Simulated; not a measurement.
Reactions of CH4Cl2SSi (`S[SiH](Cl)CCl`).

Gas-phase electronic energies from the program, PBE0-D4/def2-TZVP geometries. CCSD(T)/CBS is the MP2 limit (def2-TZVPP, def2-QZVPP) plus CCSD(T) − MP2 in def2-TZVPP, frozen cores. This one scheme is used for every species. Functionals use def2-TZVPP. def2 core potentials past Kr. For I, Mg, Sn outer-core shells are correlated without core-valence functions, which leaves a few kJ/mol of doubt a bond. One conformer a species, not always the lowest. Close contacts that the SMILES don't draw, and that count in the energies: Cl···Al 2.70 Å in `[NH2][AlH][CH2]Cl`.

| reaction | r2SCAN-D4 (kJ/mol) | MP2/CBS(def2) (kJ/mol) | ωB97X-V (kJ/mol) | CCSD(T)/CBS(def2) (kJ/mol) |
| --- | --- | --- | --- | --- |
| `S[SiH](Cl)CCl` + `[CH3][Sn]([CH3])([F])[F]` → `C[SiH](Cl)CCl` + `[CH3][Sn]([F])([F])[SH]` | -18 | -10 | -16 | -13 |
| `S[SiH](Cl)CCl` + `C[SiH2]F` → `ClC[SiH2]Cl` + `F[SiH2]CS` | 128 | 131 | 122 | 124 |
| `S[SiH](Cl)CCl` + `[NH2][AlH2]` → `S[SiH2]Cl` + `[NH2][AlH][CH2]Cl` | -2 | 5 | 3 | 2 |
| `S[SiH](Cl)CCl` + `BC1CO1` → `S[SiH2]CCl` + `ClBC1CO1` | 3 | 9 | 4 | 5 |
| `S[SiH](Cl)CCl` + `CCO` → `OC[SiH](S)Cl` + `CCCl` | 8 | 10 | 7 | 9 |
| `S[SiH](Cl)CCl` + HI → `ClCI` + `S[SiH2]Cl` | 59 | 53 | 60 | 55 |
| `S[SiH](Cl)CCl` + `N[SiH2]I` → `ClC[SiH](Cl)I` + `N[SiH2]S` | 14 | 10 | 12 | 10 |
| `S[SiH](Cl)CCl` + `[OH][Mg][O][SiH3]` → `O[SiH](Cl)CCl` + `[SiH3][O][Mg][SH]` | -60 | -49 | -59 | -57 |
| `S[SiH](Cl)CCl` + CH₄ → `CCCl` + `S[SiH2]Cl` | 42 | 45 | 37 | 40 |
| `S[SiH](Cl)CCl` + `CO[CH2][AlH][CH3]` → `CO[SiH](S)Cl` + `[CH3][AlH][CH2]CCl` | -168 | -178 | -165 | -171 |

Largest T1 diagnostic: 0.013, for `[CH3][Sn]([F])([F])[SH]`.

Wall-clock times of runs on species here (2 to 14 atoms): PBE0-D4/def2-TZVPP single point (28 runs), 0.25 to 8.5 s each on 2 to 4 threads; PBE0-D4/def2-TZVP vibrational analysis (24 runs), 1.7 s to 4 min each on 2 to 4 threads, plus one NVIDIA H100 GPU for one of the runs. They ran on various AMD EPYC, Arm Neoverse and Intel Xeon processors (where recorded). Some hosts and some GPUs were shared, so the times are rough. The program was a development build.
